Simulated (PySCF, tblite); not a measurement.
Isomers of C5H6F4Si. Computed values, GFN2-xTB/tblite, gas phase, harmonic and unscaled. This tight-binding method is rough: wavenumbers can miss measured ones by several per cent, in bad cases by 10 to 20. Modes of hydrogen on silicon can be 10 to 20 % off. One conformer each.

Electronic energies: PBE0/pcSseg-1 single points on the GFN2-xTB geometries (PySCF, gas phase).

| SMILES | electronic energy, lowest = 0 (kJ/mol) |
| --- | --- |
| F[C@H]1[SiH2]CC=C1C(F)(F)F | 0.0 |
| F/C=C1\C[C@H](C(F)(F)F)[SiH2]1 | 44.7 |
| FC(F)=C(F)[C@@H]1C[C@H](F)[SiH2]1 | 169.5 |
| F[C@@H]1C=CC[Si@H]1C(F)(F)F | 11.6 |
| C=C[Si@@H]1C[C@@]1(F)C(F)(F)F | 119.9 |
| FC(F)=C(F)[C@@H]1C[C@@H](F)[SiH2]1 | 174.4 |
| FC[C@@H]1[SiH2][C@@H]1C(F)=C(F)F | 216.9 |

Task: How do GFN2-xTB zero-point energies change the relative energies?

Result: 
```json
{"SMILES": "F[C@H]1[SiH2]CC=C1C(F)(F)F", "ZPE (kJ/mol)": "257.0", "of it from modes above 1550 cm⁻¹": "109.4", "electronic (kJ/mol)": "0.0", "with ZPE, lowest = 0 (kJ/mol)": "0.0", "lowest mode (cm⁻¹)": "19", "rings": "1"}
{"SMILES": "F[C@@H]1C=CC[Si@H]1C(F)(F)F", "ZPE (kJ/mol)": "261.2", "of it from modes above 1550 cm⁻¹": "114.2", "electronic (kJ/mol)": "11.6", "with ZPE, lowest = 0 (kJ/mol)": "15.8", "lowest mode (cm⁻¹)": "11", "rings": "1"}
{"SMILES": "F/C=C1\\C[C@H](C(F)(F)F)[SiH2]1", "ZPE (kJ/mol)": "257.2", "of it from modes above 1550 cm⁻¹": "110.1", "electronic (kJ/mol)": "44.7", "with ZPE, lowest = 0 (kJ/mol)": "44.9", "lowest mode (cm⁻¹)": "27", "rings": "1"}
{"SMILES": "C=C[Si@@H]1C[C@@]1(F)C(F)(F)F", "ZPE (kJ/mol)": "257.3", "of it from modes above 1550 cm⁻¹": "116.2", "electronic (kJ/mol)": "119.9", "with ZPE, lowest = 0 (kJ/mol)": "120.2", "lowest mode (cm⁻¹)": "40", "rings": "1"}
{"SMILES": "FC(F)=C(F)[C@@H]1C[C@H](F)[SiH2]1", "ZPE (kJ/mol)": "257.8", "of it from modes above 1550 cm⁻¹": "110.0", "electronic (kJ/mol)": "169.5", "with ZPE, lowest = 0 (kJ/mol)": "170.4", "lowest mode (cm⁻¹)": "34", "rings": "1"}
{"SMILES": "FC(F)=C(F)[C@@H]1C[C@@H](F)[SiH2]1", "ZPE (kJ/mol)": "257.4", "of it from modes above 1550 cm⁻¹": "110.3", "electronic (kJ/mol)": "174.4", "with ZPE, lowest = 0 (kJ/mol)": "174.9", "lowest mode (cm⁻¹)": "5i", "rings": "1"}
{"SMILES": "FC[C@@H]1[SiH2][C@@H]1C(F)=C(F)F", "ZPE (kJ/mol)": "256.1", "of it from modes above 1550 cm⁻¹": "110.7", "electronic (kJ/mol)": "216.9", "with ZPE, lowest = 0 (kJ/mol)": "216.1", "lowest mode (cm⁻¹)": "38", "rings": "1"}
```

The zero-point energies span 5.1 kJ/mol, from `FC[C@@H]1[SiH2][C@@H]1C(F)=C(F)F` to `F[C@@H]1C=CC[Si@H]1C(F)(F)F`. Slightly imaginary modes are left out of the zero-point energy: `FC(F)=C(F)[C@@H]1C[C@@H](F)[SiH2]1` 4.6i cm⁻¹. The order is unchanged.

Task: And how do the electronic energies of GFN2-xTB itself compare?

Result: `F[C@H]1[SiH2]CC=C1C(F)(F)F` 0.0; `F[C@@H]1C=CC[Si@H]1C(F)(F)F` 51.9; `F/C=C1\C[C@H](C(F)(F)F)[SiH2]1` 26.9; `C=C[Si@@H]1C[C@@]1(F)C(F)(F)F` 176.6; `FC(F)=C(F)[C@@H]1C[C@H](F)[SiH2]1` 91.3; `FC(F)=C(F)[C@@H]1C[C@@H](F)[SiH2]1` 90.3; `FC[C@@H]1[SiH2][C@@H]1C(F)=C(F)F` 148.8 kJ/mol, lowest = 0. Against the energies above, taken from the same isomer `F[C@H]1[SiH2]CC=C1C(F)(F)F`, the largest difference is 84.1 kJ/mol.

Task: What do entropy and thermal enthalpy add at 298.15 K and 1 bar (rigid rotor, harmonic oscillator, one conformer each)?

Result: 
```csv
SMILES,point group,symmetry number,S (J/(mol K)),H − H(0) (kJ/mol),ZPE + H − H(0) − TS (kJ/mol)
F/C=C1\C[C@H](C(F)(F)F)[SiH2]1,C1,1,432.9,30.46,158.6
C=C[Si@@H]1C[C@@]1(F)C(F)(F)F,C1,1,446.0,32.45,156.7
FC(F)=C(F)[C@@H]1C[C@H](F)[SiH2]1,C1,1,436.6,31.05,158.7
FC[C@@H]1[SiH2][C@@H]1C(F)=C(F)F,C1,1,444.0,32.14,155.9
```

Not tabulated: `F[C@H]1[SiH2]CC=C1C(F)(F)F` (lowest mode only 19 cm⁻¹); `F[C@@H]1C=CC[Si@H]1C(F)(F)F` (lowest mode only 11 cm⁻¹); `FC(F)=C(F)[C@@H]1C[C@@H](F)[SiH2]1` (lowest mode only 5i cm⁻¹).

Wall time of the runs with 16 atoms in the input: PBE0/pcSseg-1 NMR shielding in PySCF (7 runs), 69 to 85 s each. They ran on one thread of Arm Neoverse N1. Each time covers all that its run computed. The hosts were shared, so the times are rough.
